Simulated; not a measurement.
`C[O][Hf]1234([O]C)([O]C)[C@H]5[C@@H]1[C@@H]2[C@@H]3[C@H]54`, 26 atoms. Total charge 0; spin multiplicity 1. Correlated methods include outer-core shells of Hf, which these sets cover unevenly. Hf takes the def2 core potential. Hardware: A = 11 threads of an AMD EPYC 7R13 on a shared host; B = 11 threads of an AMD EPYC 7R13 on a shared host and a whole NVIDIA H100 80 GB. Correlated methods freeze the cores.

Give the basis size and wall time and peak host memory of each of these runs. RKS r2SCAN-D4/def2-TZVPP energy and forces [B]; RKS CAM-B3LYP-D4/def2-TZVPP energy [B]; RKS ωB97M-V/def2-SVP energy [A]; RKS revPBE-D4/def2-TZVPP energy [B]; RKS PBE0-D4/def2-TZVP relaxation (32 steps) [B]; RKS ωB97M-V/def2-TZVPP energy and forces [B]; RHF-CCSD(T)/def2-SVP energy [B]; RKS ωB97M-V/def2-QZVPP energy [B]; RKS PBE0-D4/def2-SVP energy [A]; direct RPA on PBE orbitals/def2-TZVPP energy [B]; RHF-CCSD(T)/def2-TZVPP energy [B]; RHF-MP2/def2-QZVPP energy [B]. (Estimate.)

The calculation gave: Other jobs shared the machine, so times are rough.

```
                                level                        job  functions  wall time  peak host memory (GiB)
                 RKS PBE0-D4/def2-SVP                 energy [A]        256      3.3 s                     1.5
             RKS revPBE-D4/def2-TZVPP                 energy [B]        593      3.6 s                     1.2
             RKS r2SCAN-D4/def2-TZVPP      energy and forces [B]        593        5 s                     1.2
               RKS ωB97M-V/def2-TZVPP      energy and forces [B]        593        6 s                     1.5
          RKS CAM-B3LYP-D4/def2-TZVPP                 energy [B]        593      6.5 s                     1.2
                 RKS ωB97M-V/def2-SVP                 energy [A]        256      8.5 s                     1.9
direct RPA on PBE orbitals/def2-TZVPP                 energy [B]        593        9 s                     3.7
               RKS ωB97M-V/def2-QZVPP                 energy [B]       1128        9 s                     1.9
                 RHF-CCSD(T)/def2-SVP                 energy [B]        256       11 s                    0.84
                   RHF-MP2/def2-QZVPP                 energy [B]       1128       11 s                       2
                RKS PBE0-D4/def2-TZVP  relaxation (32 steps) [B]        465       66 s                     1.3
               RHF-CCSD(T)/def2-TZVPP                 energy [B]        593       85 s                     3.5
```
